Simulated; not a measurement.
The radium ion Ra68+, 20 electrons, occupied as [Ar] 3d2. Calculated with a radial shooting solver on a logarithmic mesh with Libxc functionals: scalar-relativistic Kohn-Sham, LB94 model potential, spin-polarised, spherical densities, finite nucleus; open shells are filled with parallel spins first (spin-orbit coupling, left out, can overturn this in heavy ions); Fermi nuclear charge, rms radius 5.7211 fm.

Radial electron density D(r) = 4 pi r^2 rho(r):

```
   r/bohr * D(r) (the largest magnitude, 159, reaches the edge; | marks zero)
0.0007065 |   *
 0.000784 |   *
0.0008769 |    *
 0.000973 |     *
 0.001088 |      *
 0.001208 |       *
  0.00134 |        *
 0.001499 |         *
 0.001663 |           *
  0.00186 |            *
 0.002064 |              *
 0.002309 |                *
 0.002562 |                  *
 0.002842 |                     *
 0.003179 |                       *
 0.003528 |                          *
 0.003946 |                            *
 0.004378 |                               *
 0.004897 |                                  *
 0.005434 |                                    *
 0.006029 |                                      *
 0.006744 |                                        *
 0.007483 |                                         *
  0.00837 |                                          *
 0.009287 |                                          *
  0.01039 |                                          *
  0.01153 |                                         *
  0.01279 |                                        *
  0.01431 |                                       *
  0.01587 |                                      *
  0.01775 |                                     *
   0.0197 |                                     *
  0.02204 |                                      *
  0.02445 |                                        *
  0.02713 |                                           *
  0.03035 |                                              *
  0.03367 |                                                  *
  0.03766 |                                                     *
  0.04179 |                                                      *
  0.04674 |                                                     *
  0.05186 |                                                  *
  0.05755 |                                             *
  0.06437 |                                      *
  0.07142 |                                *
  0.07989 |                           *
  0.08864 |                         *
  0.09915 |                         *
     0.11 |                          *
   0.1221 |                            *
   0.1365 |                            *
   0.1515 |                          *
   0.1695 |                      *
    0.188 |                *
   0.2103 |          *
   0.2334 |      *
    0.259 |  *
   0.2896 |*
   0.3214 |*
   0.3595 *
   0.3989 *
   0.4461 *
    0.495 *
```

D(r) has 3 maxima, at r = 0.00936, 0.0425, 0.131 bohr, and minima at 0.0188, 0.0938 bohr, inside which lie 1.87, 10.72 electrons.

The calculation behind this needed 0.22 s of wall time on one thread (processor not recorded).
